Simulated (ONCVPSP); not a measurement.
## Pseudopotential generation for Gd (Z = 64): ONCV, PBE, scalar-relativistic.

* Element: Gd
* Generator: ONCVPSP 4.0.1
* Type: optimised norm-conserving Vanderbilt (ONCV)
* Functional: PBE
* Relativity: scalar-relativistic
* Frozen core: [Kr] 4d10
* Valence charge: 18
* Reference configuration: 4f7 5s2 5p6 5d1 6s2
* Partial waves: 5s+6s: rc 1.95 bohr, ncon 3, nbas 6, qcut 6.2 1/bohr, 2 projectors; 5p: rc 2.50 bohr, ncon 4, nbas 7, qcut 4.4 1/bohr, 2 projectors, debl 2.6 Ha; 5d: rc 2.40 bohr, ncon 4, nbas 7, qcut 3.4 1/bohr, 2 projectors, debl 0.7 Ha; 4f: rc 0.95 bohr, ncon 4, nbas 9, qcut 17.2 1/bohr, 2 projectors, debl 3.7 Ha
* Local potential: polynomial inside 0.70 bohr (lpopt 3, dvloc0 6 Ha)
* Core correction: Teter function, fcfact 6, rcfact 1.15

All-electron outer shells of the reference configuration (PBE, scalar-relativistic, ld1.x):

```
shell  level (eV)  outermost node (bohr)  outermost maximum (bohr)
   4d     -147.72                   0.27                      0.56
   5s      -49.74                   0.65                      1.20
   5p      -27.26                   0.70                      1.35
   4f       -8.70                      –                      0.56
   6s       -4.13                   1.60                      3.37
   5d       -2.53                   0.79                      1.95
```

Results:

```
Cutoffs needed             : 129 Ha and 141 Ha (the cutoffs (Ha) at which the residual kinetic energy of the hardest occupied pseudo-wave falls to 1 and 0.1 mHa per electron)
Ghost test                 : ghosts flagged at negative energy: s at -325.7 eV, d at -446.1 eV; no localised positive-energy state flagged; a true bound ghost makes a file unfit for plane-wave use
Configuration tests        : 4 of 4 tests not solved or not reliable
rms error of d²Exc/dni dnj : 6.33 mHa without and 3.41 mHa with the model core
```

Generation and tests took about 3.7 s on one core of a shared server CPU.
